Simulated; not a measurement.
Relaxation of [Ni(dmso-O)(H2O)5]2+ (C2H16NiO6S²⁺) (charge 2, singlet) with RKS PBE-D4/def2-SVP.

Positions (Å) and forces (eV/Å) at steps 12, 13, 14, 15, 16, 17, 18, 19, 20, 21, 22, 23 of 44:

```xyz
26
step=12 energy=-66436.3165 eV
Ni   -0.411    0.088   -0.956   -0.040   -0.015    0.078
O    -0.494    0.403    0.863    0.006    0.013    0.061
S     0.496   -0.570    1.701   -0.022    0.007   -0.029
C    -0.533   -0.998    3.119    0.004    0.006    0.019
C     1.694    0.562    2.432   -0.003    0.009    0.012
H     0.103   -1.552    3.840   -0.004    0.005   -0.003
H    -0.942   -0.074    3.572   -0.001   -0.005   -0.001
H    -1.337   -1.662    2.750    0.001    0.002    0.000
H     1.167    1.373    2.971   -0.002    0.006    0.000
H     2.300    0.949    1.592   -0.005    0.008    0.006
H     2.335   -0.027    3.119    0.000    0.012   -0.002
O    -0.526   -0.377   -2.795   -0.026   -0.111    0.042
H    -0.338   -1.393   -2.759   -0.003   -0.029   -0.094
H    -0.042    0.041   -3.533    0.023   -0.008    0.000
O     1.327    0.859   -0.972   -0.114    0.015   -0.027
H     1.059    1.863   -1.049    0.071   -0.008    0.000
H     1.925    0.635   -1.714    0.000    0.042    0.011
O    -2.214   -0.556   -0.843    0.046    0.041    0.045
H    -2.760   -0.313   -1.624    0.000   -0.010    0.065
H    -2.671   -0.217   -0.041   -0.001   -0.023   -0.078
O     0.182    3.112   -1.102    0.034    0.074   -0.119
H     0.015    3.587   -0.264    0.007    0.030    0.057
H     0.268    3.820   -1.776    0.025   -0.080    0.058
O    -0.158   -2.792   -2.104   -0.064    0.078   -0.019
H    -0.966   -3.337   -2.026   -0.088   -0.005   -0.009
H     0.522   -3.425   -2.403    0.156   -0.056   -0.075
26
step=13 energy=-66436.3517 eV
Ni   -0.432    0.071   -0.929   -0.032    0.012    0.029
O    -0.512    0.420    0.887    0.016   -0.004    0.024
S     0.488   -0.544    1.721   -0.019    0.009   -0.013
C    -0.533   -0.985    3.142   -0.001    0.002    0.012
C     1.677    0.599    2.449    0.001    0.013    0.009
H     0.110   -1.536    3.858   -0.002    0.005    0.002
H    -0.950   -0.066    3.597    0.001   -0.005    0.001
H    -1.331   -1.655    2.771    0.003    0.005    0.005
H     1.144    1.405    2.990   -0.004    0.003    0.000
H     2.276    0.992    1.606   -0.007    0.008    0.005
H     2.328    0.017    3.133   -0.004    0.010    0.000
O    -0.544   -0.429   -2.759    0.020    0.070   -0.040
H    -0.357   -1.450   -2.750    0.005   -0.076   -0.071
H    -0.075   -0.001   -3.505   -0.043   -0.036    0.086
O     1.284    0.871   -0.967   -0.004   -0.016   -0.028
H     1.036    1.882   -1.031    0.030    0.029   -0.003
H     1.878    0.652   -1.714    0.002    0.018    0.020
O    -2.218   -0.589   -0.798    0.094   -0.068   -0.025
H    -2.768   -0.368   -1.580   -0.049    0.002   -0.049
H    -2.679   -0.239   -0.007   -0.076    0.040    0.107
O     0.256    3.175   -1.095   -0.004    0.118    0.102
H     0.105    3.674   -0.263    0.040   -0.068   -0.131
H     0.398    3.862   -1.778    0.016   -0.022    0.026
O    -0.169   -2.862   -2.231    0.143   -0.457   -0.142
H    -0.965   -3.438   -2.191    0.206    0.136   -0.049
H     0.550   -3.456   -2.558   -0.333    0.274    0.123
26
step=14 energy=-66436.3804 eV
Ni   -0.455    0.057   -0.904    0.003    0.010   -0.030
O    -0.528    0.434    0.910    0.012   -0.015   -0.021
S     0.482   -0.521    1.743   -0.016    0.015   -0.003
C    -0.531   -0.973    3.165   -0.002    0.001    0.005
C     1.661    0.637    2.467    0.002    0.010    0.007
H     0.118   -1.519    3.879    0.000    0.004    0.006
H    -0.956   -0.058    3.622    0.002   -0.002    0.003
H    -1.324   -1.649    2.794    0.005    0.005    0.005
H     1.120    1.437    3.007   -0.004    0.001    0.001
H     2.252    1.035    1.622   -0.008    0.004    0.004
H     2.321    0.063    3.149   -0.006    0.011    0.001
O    -0.564   -0.471   -2.731   -0.041   -0.192    0.146
H    -0.373   -1.499   -2.760   -0.018    0.111    0.004
H    -0.116   -0.025   -3.473    0.043    0.071   -0.076
O     1.250    0.876   -0.963   -0.031    0.078    0.041
H     1.028    1.897   -1.018    0.000   -0.030   -0.006
H     1.846    0.657   -1.707    0.039   -0.026   -0.041
O    -2.226   -0.626   -0.750   -0.179    0.062    0.050
H    -2.784   -0.433   -1.539    0.063   -0.036    0.098
H    -2.698   -0.262    0.035    0.073   -0.062   -0.121
O     0.329    3.229   -1.094    0.049   -0.079   -0.095
H     0.187    3.737   -0.274   -0.009    0.072    0.118
H     0.526    3.902   -1.776    0.018    0.010   -0.020
O    -0.171   -2.931   -2.350   -0.201    0.347    0.144
H    -0.947   -3.520   -2.365   -0.170   -0.118   -0.028
H     0.557   -3.473   -2.688    0.379   -0.252   -0.194
26
step=15 energy=-66436.4064 eV
Ni   -0.478    0.047   -0.879   -0.009    0.003    0.016
O    -0.543    0.450    0.929    0.014   -0.021   -0.015
S     0.474   -0.497    1.762   -0.008    0.017    0.008
C    -0.531   -0.958    3.187   -0.009    0.001   -0.001
C     1.643    0.672    2.484    0.003    0.008    0.002
H     0.123   -1.499    3.900    0.002    0.005    0.004
H    -0.963   -0.047    3.646    0.000    0.000    0.004
H    -1.319   -1.640    2.817    0.004    0.004    0.007
H     1.095    1.468    3.024   -0.003    0.002    0.001
H     2.229    1.075    1.637   -0.007    0.006    0.006
H     2.310    0.105    3.166   -0.006    0.010    0.001
O    -0.590   -0.508   -2.692    0.049   -0.076   -0.032
H    -0.387   -1.535   -2.747   -0.020    0.065   -0.017
H    -0.168   -0.042   -3.442   -0.040   -0.024    0.054
O     1.221    0.875   -0.959    0.031    0.055   -0.042
H     1.021    1.903   -1.014    0.001   -0.034    0.003
H     1.818    0.647   -1.701   -0.029   -0.010    0.038
O    -2.239   -0.657   -0.702   -0.042    0.005    0.006
H    -2.800   -0.493   -1.492    0.010   -0.023    0.009
H    -2.714   -0.283    0.072    0.003   -0.004    0.015
O     0.406    3.266   -1.093    0.029    0.064   -0.044
H     0.279    3.794   -0.279    0.020   -0.012   -0.025
H     0.624    3.919   -1.789   -0.005   -0.056    0.066
O    -0.171   -2.985   -2.459    0.040   -0.161   -0.094
H    -0.933   -3.597   -2.545    0.129    0.088   -0.019
H     0.594   -3.480   -2.828   -0.157    0.087    0.050
26
step=16 energy=-66436.4276 eV
Ni   -0.501    0.025   -0.852   -0.018    0.013    0.020
O    -0.559    0.458    0.950    0.021   -0.030   -0.020
S     0.470   -0.471    1.789   -0.006    0.014    0.011
C    -0.531   -0.939    3.216   -0.003    0.004    0.001
C     1.622    0.718    2.506   -0.007    0.007    0.004
H     0.130   -1.471    3.930    0.000    0.005    0.004
H    -0.974   -0.033    3.672    0.000   -0.001    0.003
H    -1.311   -1.633    2.848    0.006    0.005    0.005
H     1.062    1.508    3.042   -0.001    0.001    0.001
H     2.202    1.126    1.657   -0.006    0.003    0.005
H     2.297    0.165    3.191   -0.007    0.011   -0.001
O    -0.621   -0.543   -2.659    0.056   -0.081   -0.040
H    -0.402   -1.566   -2.756   -0.025    0.057   -0.007
H    -0.237   -0.050   -3.411   -0.040   -0.026    0.049
O     1.192    0.864   -0.955   -0.001    0.063   -0.011
H     1.016    1.896   -1.015   -0.003   -0.029    0.010
H     1.789    0.622   -1.692   -0.009   -0.025    0.005
O    -2.253   -0.698   -0.645   -0.051    0.021   -0.023
H    -2.819   -0.572   -1.439    0.032   -0.025    0.043
H    -2.732   -0.305    0.118    0.014   -0.009   -0.001
O     0.483    3.291   -1.098    0.040    0.058   -0.038
H     0.380    3.831   -0.289    0.013   -0.024   -0.026
H     0.746    3.927   -1.796   -0.013   -0.060    0.058
O    -0.161   -3.027   -2.590    0.011   -0.131   -0.105
H    -0.907   -3.648   -2.733    0.117    0.106    0.003
H     0.616   -3.474   -2.990   -0.119    0.072    0.050
26
step=17 energy=-66436.4458 eV
Ni   -0.525   -0.002   -0.824   -0.018    0.009    0.010
O    -0.573    0.456    0.972    0.026   -0.041   -0.011
S     0.469   -0.446    1.824   -0.003    0.037    0.024
C    -0.527   -0.918    3.252   -0.009   -0.005   -0.001
C     1.593    0.775    2.534   -0.006   -0.001   -0.002
H     0.141   -1.432    3.973   -0.004    0.007   -0.002
H    -0.986   -0.015    3.700    0.003   -0.005   -0.002
H    -1.293   -1.628    2.888    0.008    0.007    0.010
H     1.014    1.558    3.060    0.000   -0.007   -0.005
H     2.166    1.187    1.683   -0.002    0.003    0.006
H     2.277    0.243    3.226   -0.012    0.014   -0.006
O    -0.660   -0.569   -2.631    0.087   -0.076   -0.110
H    -0.418   -1.580   -2.784   -0.028    0.062    0.022
H    -0.328   -0.036   -3.383   -0.059   -0.062    0.096
O     1.168    0.834   -0.950   -0.006    0.062   -0.002
H     1.023    1.871   -1.017   -0.007   -0.025    0.007
H     1.761    0.569   -1.682   -0.012   -0.019    0.000
O    -2.265   -0.746   -0.584   -0.063    0.038   -0.047
H    -2.838   -0.664   -1.380    0.053   -0.018    0.082
H    -2.747   -0.334    0.167    0.021   -0.021   -0.028
O     0.572    3.295   -1.108    0.052    0.052   -0.060
H     0.487    3.844   -0.304    0.003   -0.023   -0.008
H     0.871    3.915   -1.806   -0.022   -0.078    0.063
O    -0.145   -3.048   -2.738   -0.018   -0.073   -0.090
H    -0.877   -3.674   -2.922    0.075    0.099    0.018
H     0.638   -3.455   -3.164   -0.060    0.065    0.037
26
step=18 energy=-66436.4593 eV
Ni   -0.548   -0.032   -0.796   -0.015    0.008    0.000
O    -0.585    0.443    0.994    0.039   -0.049    0.001
S     0.473   -0.422    1.863   -0.008    0.040   -0.020
C    -0.521   -0.900    3.291    0.005    0.012    0.019
C     1.564    0.838    2.560   -0.031   -0.014    0.027
H     0.155   -1.391    4.022   -0.013    0.011   -0.005
H    -1.002   -0.002    3.726    0.006   -0.016   -0.002
H    -1.270   -1.632    2.932    0.021    0.014    0.002
H     0.961    1.613    3.072    0.012   -0.012   -0.008
H     2.132    1.253    1.707   -0.008   -0.005   -0.001
H     2.258    0.333    3.264   -0.021    0.019   -0.013
O    -0.701   -0.587   -2.608    0.092   -0.038   -0.155
H    -0.439   -1.584   -2.814   -0.015    0.036    0.041
H    -0.424   -0.019   -3.357   -0.062   -0.089    0.132
O     1.150    0.791   -0.942    0.001    0.046    0.006
H     1.036    1.830   -1.016   -0.011   -0.012   -0.008
H     1.734    0.501   -1.672   -0.015   -0.007    0.004
O    -2.277   -0.789   -0.532   -0.050    0.036   -0.043
H    -2.857   -0.737   -1.324    0.048   -0.010    0.074
H    -2.759   -0.369    0.215    0.014   -0.021   -0.025
O     0.656    3.275   -1.126    0.070    0.057   -0.082
H     0.575    3.834   -0.329   -0.003   -0.017   -0.005
H     0.998    3.876   -1.822   -0.039   -0.100    0.087
O    -0.130   -3.045   -2.874   -0.017   -0.087   -0.133
H    -0.846   -3.674   -3.110    0.096    0.122    0.044
H     0.666   -3.402   -3.324   -0.095    0.077    0.066
26
step=19 energy=-66436.4686 eV
Ni   -0.571   -0.065   -0.770   -0.003   -0.002    0.001
O    -0.600    0.418    1.017    0.060   -0.074    0.014
S     0.482   -0.404    1.901   -0.025    0.148    0.062
C    -0.500   -0.879    3.338   -0.046   -0.062   -0.010
C     1.521    0.905    2.593    0.013   -0.028   -0.032
H     0.185   -1.338    4.081   -0.018    0.017   -0.027
H    -1.009    0.013    3.755    0.020   -0.025   -0.021
H    -1.227   -1.637    2.988    0.017    0.023    0.039
H     0.888    1.668    3.087    0.010   -0.041   -0.024
H     2.082    1.323    1.737    0.008    0.015    0.016
H     2.226    0.435    3.311   -0.036    0.025   -0.032
O    -0.741   -0.599   -2.588    0.118   -0.039   -0.192
H    -0.449   -1.576   -2.844   -0.054    0.044    0.034
H    -0.521    0.007   -3.329   -0.057   -0.133    0.175
O     1.136    0.734   -0.927    0.005    0.052   -0.014
H     1.053    1.774   -1.022   -0.010   -0.003    0.007
H     1.709    0.416   -1.655   -0.021    0.002    0.014
O    -2.291   -0.833   -0.484   -0.060    0.042   -0.051
H    -2.881   -0.801   -1.272    0.052   -0.008    0.077
H    -2.773   -0.414    0.264    0.020   -0.025   -0.035
O     0.744    3.237   -1.156    0.109    0.071   -0.149
H     0.640    3.807   -0.369   -0.003   -0.007   -0.006
H     1.148    3.817   -1.838   -0.084   -0.140    0.151
O    -0.114   -3.026   -3.020    0.005   -0.061   -0.148
H    -0.819   -3.653   -3.291    0.092    0.133    0.062
H     0.683   -3.331   -3.505   -0.110    0.075    0.088
26
step=20 energy=-66436.4729 eV
Ni   -0.587   -0.098   -0.741   -0.018    0.014    0.000
O    -0.617    0.392    1.043    0.096   -0.079    0.053
S     0.489   -0.379    1.946   -0.017    0.062   -0.141
C    -0.489   -0.879    3.377    0.020    0.061    0.073
C     1.494    0.976    2.604   -0.104   -0.060    0.108
H     0.209   -1.303    4.130   -0.039    0.025   -0.029
H    -1.030    0.002    3.779    0.017   -0.052    0.000
H    -1.189   -1.668    3.038    0.061    0.051   -0.015
H     0.832    1.729    3.079    0.048   -0.029   -0.016
H     2.048    1.397    1.744   -0.025   -0.030   -0.018
H     2.209    0.544    3.336   -0.052    0.034   -0.041
O    -0.774   -0.600   -2.566    0.107   -0.001   -0.251
H    -0.478   -1.564   -2.867   -0.005    0.054    0.027
H    -0.594    0.034   -3.295   -0.053   -0.190    0.227
O     1.131    0.676   -0.900    0.020    0.039   -0.029
H     1.071    1.716   -1.011   -0.005   -0.003   -0.017
H     1.694    0.336   -1.625   -0.036    0.018    0.041
O    -2.307   -0.864   -0.453   -0.032    0.025   -0.038
H    -2.900   -0.841   -1.236    0.039    0.000    0.050
H    -2.788   -0.451    0.297    0.005   -0.013   -0.009
O     0.816    3.184   -1.192    0.162    0.150   -0.150
H     0.666    3.771   -0.423    0.017   -0.035   -0.090
H     1.292    3.739   -1.853   -0.162   -0.185    0.248
O    -0.101   -2.989   -3.131    0.084   -0.081   -0.225
H    -0.795   -3.615   -3.434    0.100    0.123    0.076
H     0.699   -3.244   -3.646   -0.227    0.101    0.166
26
step=21 energy=-66436.4793 eV
Ni   -0.594   -0.107   -0.736   -0.021    0.009    0.001
O    -0.624    0.375    1.050    0.093   -0.085    0.030
S     0.495   -0.383    1.948   -0.058    0.159    0.017
C    -0.470   -0.873    3.392   -0.021   -0.050    0.013
C     1.474    0.987    2.612   -0.019   -0.053   -0.007
H     0.235   -1.283    4.145   -0.031    0.017   -0.029
H    -1.020    0.004    3.788    0.025   -0.031   -0.020
H    -1.161   -1.672    3.058    0.031    0.036    0.027
H     0.802    1.732    3.083    0.022   -0.035   -0.021
H     2.022    1.410    1.749    0.000    0.009    0.010
H     2.194    0.567    3.346   -0.037    0.025   -0.036
O    -0.781   -0.601   -2.562    0.063    0.031   -0.151
H    -0.477   -1.557   -2.871    0.000   -0.012    0.006
H    -0.610    0.040   -3.285   -0.030   -0.113    0.146
O     1.128    0.661   -0.890    0.008    0.000   -0.012
H     1.072    1.699   -1.013   -0.003    0.029   -0.012
H     1.693    0.311   -1.609   -0.026    0.007    0.023
O    -2.316   -0.867   -0.452   -0.005    0.019   -0.031
H    -2.910   -0.835   -1.234    0.021   -0.003    0.026
H    -2.796   -0.460    0.302   -0.002   -0.007    0.007
O     0.834    3.162   -1.221    0.183    0.203   -0.104
H     0.622    3.752   -0.467    0.043   -0.068   -0.144
H     1.378    3.709   -1.835   -0.210   -0.186    0.253
O    -0.094   -2.969   -3.155    0.089   -0.051   -0.190
H    -0.789   -3.595   -3.451    0.059    0.080    0.058
H     0.694   -3.206   -3.693   -0.175    0.072    0.142
26
step=22 energy=-66436.4841 eV
Ni   -0.599   -0.111   -0.730   -0.010    0.004    0.001
O    -0.633    0.364    1.056    0.072   -0.067    0.036
S     0.495   -0.378    1.953   -0.034    0.104   -0.005
C    -0.460   -0.880    3.399   -0.010   -0.016    0.003
C     1.463    1.002    2.608   -0.027   -0.043   -0.008
H     0.251   -1.280    4.152   -0.012    0.010   -0.017
H    -1.020   -0.010    3.795    0.011   -0.017   -0.007
H    -1.142   -1.688    3.069    0.016    0.018    0.013
H     0.785    1.740    3.080    0.011   -0.013   -0.009
H     2.003    1.430    1.744   -0.004    0.005    0.006
H     2.189    0.592    3.341   -0.019    0.013   -0.018
O    -0.780   -0.596   -2.559    0.032    0.028   -0.074
H    -0.471   -1.547   -2.875   -0.009   -0.040   -0.004
H    -0.610    0.050   -3.275   -0.015   -0.052    0.080
O     1.126    0.648   -0.877    0.002    0.001    0.000
H     1.076    1.685   -1.010   -0.003    0.026   -0.010
H     1.694    0.290   -1.589   -0.018   -0.002    0.009
O    -2.324   -0.867   -0.454    0.001    0.018   -0.028
H    -2.918   -0.826   -1.235    0.010   -0.004    0.018
H    -2.802   -0.470    0.306   -0.001   -0.006    0.003
O     0.853    3.144   -1.239    0.141    0.196   -0.039
H     0.590    3.740   -0.505    0.058   -0.085   -0.153
H     1.432    3.687   -1.821   -0.183   -0.147    0.196
O    -0.090   -2.950   -3.171    0.045   -0.032   -0.115
H    -0.788   -3.585   -3.434    0.038    0.058    0.036
H     0.682   -3.185   -3.729   -0.093    0.043    0.084
26
step=23 energy=-66436.4900 eV
Ni   -0.612   -0.128   -0.716   -0.001    0.004   -0.006
O    -0.653    0.333    1.073    0.048   -0.050    0.030
S     0.500   -0.368    1.967   -0.026    0.051   -0.007
C    -0.433   -0.892    3.420    0.000    0.005   -0.005
C     1.426    1.045    2.611   -0.014   -0.019   -0.013
H     0.294   -1.265    4.171   -0.002    0.005   -0.005
H    -1.017   -0.038    3.813    0.003   -0.008    0.002
H    -1.090   -1.722    3.098    0.007    0.006    0.002
H     0.728    1.763    3.082    0.000    0.000    0.002
H     1.947    1.487    1.742   -0.007   -0.004    0.008
H     2.169    0.663    3.341   -0.005    0.006   -0.003
O    -0.787   -0.585   -2.551   -0.011    0.019    0.015
H    -0.478   -1.529   -2.888    0.006   -0.045   -0.012
H    -0.620    0.077   -3.249    0.002    0.012    0.001
O     1.122    0.612   -0.848   -0.002    0.019   -0.001
H     1.090    1.649   -1.001    0.002   -0.003   -0.017
H     1.692    0.234   -1.549   -0.012   -0.002    0.009
O    -2.342   -0.876   -0.455    0.001    0.018   -0.002
H    -2.937   -0.815   -1.234   -0.002   -0.002    0.010
H    -2.817   -0.498    0.317    0.006   -0.011   -0.013
O     0.908    3.101   -1.267    0.017    0.196    0.097
H     0.596    3.721   -0.571    0.105   -0.144   -0.215
H     1.517    3.624   -1.832   -0.110   -0.068    0.125
O    -0.087   -2.908   -3.221   -0.027   -0.017   -0.010
H    -0.784   -3.556   -3.454    0.031    0.028    0.007
H     0.670   -3.130   -3.799   -0.007    0.003    0.000
```

The restricted singlet is unstable towards broken spin symmetry in Hartree–Fock (as tested in another run); at PBE-D4/def2-SVP this wasn't settled. In the singlet geometry the species has come apart into loosely held pieces. At PBE-D4/def2-SVP a triplet of charge 2 lies 0.38 eV below the restricted singlet, each at its own geometry.

Run time: the PBE-D4/def2-SVP relaxation behind this (26 atoms in its input) took 3.1 min of wall time on 4 threads of Arm Neoverse V1. The command was `dft run in.yaml --threads 4 --pin off --events-out ev --progress --plain --max-ram 9574MiB`. The host was shared, and the program was a development build.
